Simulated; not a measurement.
The numbers below are computed, except where a source is named.
The tantalum ion Ta3+, configuration [Kr] 4d10 4f14 5p6 5d4 (not the ground configuration).

Level of theory: scalar-relativistic Kohn-Sham, BLYP, spin-unpolarised, spherical densities, point nucleus (a radial shooting solver on a logarithmic mesh with Libxc functionals).

Energy parts (hartree):
total: -15598.3690
kinetic: 17141.2299
electron-nucleus: -38433.3800
Hartree: 6008.5367
exchange-correlation: -314.7555

Orbitals (lengths in bohr, moments of r in powers of bohr; r(max) is where P^2 peaks):
orbital  occ.  eigenvalue (hartree)   r(max)
1s          2             -2477.567  0.01167
2s          2             -426.8052  0.06684
2p          6             -374.1815  0.05476
3s          2             -98.80516   0.1886
3p          6             -83.15689   0.1865
3d         10             -64.90484   0.1519
4s          2             -21.22220   0.4288
4p          6             -16.09090   0.4496
4d         10              -9.52331   0.4615
4f         14              -2.24944   0.4408
5s          0              -3.94744   0.9799
5p          6              -2.66271    1.106
5d          4              -1.18845    1.440
6p          0              -0.78068    2.877

The highest occupied level is 5d at -32.339 eV. The configuration is held as typed, so some empty levels lie below it. Summed over all electrons, <r^2> = 37.68 bohr^2, which gives a Langevin (diamagnetic) susceptibility term of -29.8 x 10^-6 cm^3/mol.

Time and hardware: the run behind this took 0.19 s of wall time on one thread (processor not recorded).
